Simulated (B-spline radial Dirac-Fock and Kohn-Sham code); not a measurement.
The M5-N45N45 Auger spectrum of Lr

System: neutral lawrencium in the configuration [Rn] 5f14 6d2 7p1 (an excited configuration).

The run's input, task.json:

```json
{"items": [{
  "Z": 103,
  "q": 0,
  "cfg": [[1, 0, 2], [2, 0, 2], [2, 1, 6], [3, 0, 2], [3, 1, 6], [3, 2, 10], [4, 0, 2], [4, 1, 6], [4, 2, 10], [4, 3, 14], [5, 0, 2], [5, 1, 6], [5, 2, 10], [5, 3, 14], [6, 0, 2], [6, 1, 6], [6, 2, 2], [7, 1, 1]],
  "A": 266,
  "rrms": 5.9465,
  "do": ["binding", "quiet", "double"]
}]}
```

Launch: `python xray_run.py task.json out`

Method: Dirac-Fock (average of configuration) total-energy differences with a finite nucleus, the Breit interaction including its frequency dependence, and self-energy and vacuum-polarisation corrections. Computed with a radial finite-basis atomic code. The two-hole levels come from diagonalising the Coulomb interaction among the jj configurations; intensities are independent-particle Coulomb rates. Kinetic energies are from the vacuum level. The model has no electron correlation. Open outer shells are spectators and are not coupled to the holes.

| kinetic energy (eV) | J | leading jj holes (weight) | leading LS term (weight) |
| --- | --- | --- | --- |
| 2435.0 | 0 | N4N4 (1.00) | ³P0 (0.54) |
| 2448.9 | 2 | N4N4 (1.00) | ³F2 (0.63) |
| 2521.2 | 4 | N4N5 (1.00) | ¹G4 (0.84) |
| 2522.1 | 1 | N4N5 (1.00) | ³P1 (1.00) |
| 2524.5 | 2 | N4N5 (1.00) | ³P2 (0.51) |
| 2530.0 | 3 | N4N5 (1.00) | ³F3 (1.00) |
| 2590.0 | 0 | N5N5 (1.00) | ¹S0 (0.54) |
| 2601.8 | 2 | N5N5 (1.00) | ¹D2 (0.48) |
| 2606.7 | 4 | N5N5 (1.00) | ³F4 (0.84) |

The intensity is shared as follows: 2606.7 eV 26.7 %, 2521.2 eV 21.4 %, 2601.8 eV 18.8 %, 2530.0 eV 10.4 %, 2524.5 eV 10.0 %, 2522.1 eV 6.4 %, 2590.0 eV 5.6 %, 2448.9 eV 0.5 %, 2435.0 eV 0.2 %.

The strongest line, by its leading LS label ³F4, lies at 2606.7 eV. The mean weight of the leading component is 1.00 in jj and 0.71 in LS coupling, so jj labels describe these levels better.
